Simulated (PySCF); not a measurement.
Job file and geometry (Å, from PBE0-D3(BJ)/def2-SVP) of an NMR shielding run on `C#CC[As](C)CC`, C6H11As, GIAO PBE/pcSseg-1 NMR shielding, non-relativistic, gas phase in PySCF 2.14.0, density-fitted response routines; density fitting, a coarse starting grid and PySCF grid level 2 are the driver's defaults:

```
$ OMP_NUM_THREADS=1 python probes_run.py task.json out

{"job": {"kind": "nmr", "xc": "PBE", "basis": "pcSseg-1", "pop": false}, "charge": 0, "multiplicity": 1}
C      3.286507     1.074188     1.007217
C      2.580912     0.214584     0.523954
C      1.695876    -0.791024    -0.020740
As    -0.069199    -0.793911     0.914236
C     -0.996113    -1.908010    -0.415605
C     -0.655811     0.965294     0.240831
C     -2.080698     1.307019     0.644183
H      3.923188     1.829068     1.428872
H      2.130833    -1.796600     0.097915
H      1.526166    -0.623373    -1.097536
H     -0.846016    -1.530207    -1.438781
H     -0.625295    -2.941548    -0.351973
H     -2.072995    -1.920983    -0.192326
H     -0.532582     0.984551    -0.855075
H      0.057347     1.694630     0.658696
H     -2.203299     1.300102     1.738683
H     -2.808364     0.592610     0.226482
H     -2.367798     2.308464     0.286154
```

**Question.** Write the output of this run.

**Answer.** 
```
coarse grid: 65608 points
cycle   1  E = -2469.9882143329  dE = -4.491e-01  |g| = 1.107e+00  |ddm| = 4.106e+00
cycle   2  E = -2469.7712770841  dE =  2.169e-01  |g| = 1.375e+00  |ddm| = 1.873e+00
cycle   3  E = -2470.1288281361  dE = -3.576e-01  |g| = 2.633e-01  |ddm| = 1.464e+00
cycle   4  E = -2470.1463500920  dE = -1.752e-02  |g| = 8.466e-02  |ddm| = 4.249e-01
cycle   5  E = -2470.1481552278  dE = -1.805e-03  |g| = 3.114e-02  |ddm| = 1.200e-01
cycle   6  E = -2470.1483437167  dE = -1.885e-04  |g| = 1.691e-02  |ddm| = 3.891e-02
cycle   7  E = -2470.1484113271  dE = -6.761e-05  |g| = 5.383e-03  |ddm| = 1.527e-02
cycle   8  E = -2470.1484186529  dE = -7.326e-06  |g| = 1.445e-03  |ddm| = 6.013e-03
final grid: 139416 points
cycle   9  E = -2470.1484709204  dE =  9.711e-07  |g| = 2.573e-03  |ddm| = 5.525e-03
cycle  10  E = -2470.1484650001  dE =  5.920e-06  |g| = 5.426e-03  |ddm| = 7.506e-03
cycle  11  E = -2470.1484721137  dE = -7.114e-06  |g| = 1.325e-03  |ddm| = 5.121e-03
cycle  12  E = -2470.1484725540  dE = -4.402e-07  |g| = 2.075e-04  |ddm| = 1.087e-03
cycle  13  E = -2470.1484725645  dE = -1.055e-08  |g| = 1.702e-05  |ddm| = 1.987e-04
cycle  14  E = -2470.1484725646  dE = -7.594e-11  |g| = 4.949e-06  |ddm| = 1.880e-05
converged SCF energy = -2470.1484725646

GIAO shielding tensors (ppm)
atom      isotropic    diamagn.    paramagn.     s11        s22        s33       span
  0 C      108.178     257.144    -148.966     35.580     40.118    248.837    213.257
  1 C       96.971     257.604    -160.633     -5.262      4.196    291.978    297.240
  2 C      156.383     254.017     -97.634    137.535    156.819    174.794     37.259
  3 As    1314.982    2874.688   -1559.707   1232.902   1298.675   1413.368    180.466
  4 C      165.294     250.122     -84.828    148.062    160.257    187.561     39.499
  5 C      149.465     250.720    -101.255    131.388    148.716    168.290     36.901
  6 C      168.014     244.897     -76.883    156.859    164.131    183.051     26.191
  7 H       29.488      33.573      -4.085     24.219     24.623     39.622     15.403
  8 H       28.881      27.428       1.454     23.005     28.272     35.367     12.362
  9 H       29.342      31.338      -1.996     24.404     29.465     34.158      9.754
 10 H       30.771      31.576      -0.806     26.691     28.237     37.384     10.694
 11 H       30.260      29.445       0.815     25.497     27.214     38.068     12.571
 12 H       30.154      30.087       0.066     25.115     27.696     37.651     12.536
 13 H       30.194      33.440      -3.247     25.651     29.958     34.972      9.321
 14 H       29.087      32.572      -3.484     22.960     29.874     34.428     11.467
 15 H       30.154      28.974       1.180     25.553     28.300     36.608     11.055
 16 H       30.230      29.833       0.397     24.822     29.933     35.934     11.112
 17 H       29.726      27.626       2.100     24.677     26.801     37.699     13.022
```

Relativistic effects, spin–orbit coupling among them, are left out; they matter for As and for the light atoms bonded to it.

Size and cost of the density-fitted run: 198 basis functions, 45 s wall time on 1 thread of an Arm Neoverse V1, shared host; peak memory 1.1 GiB.
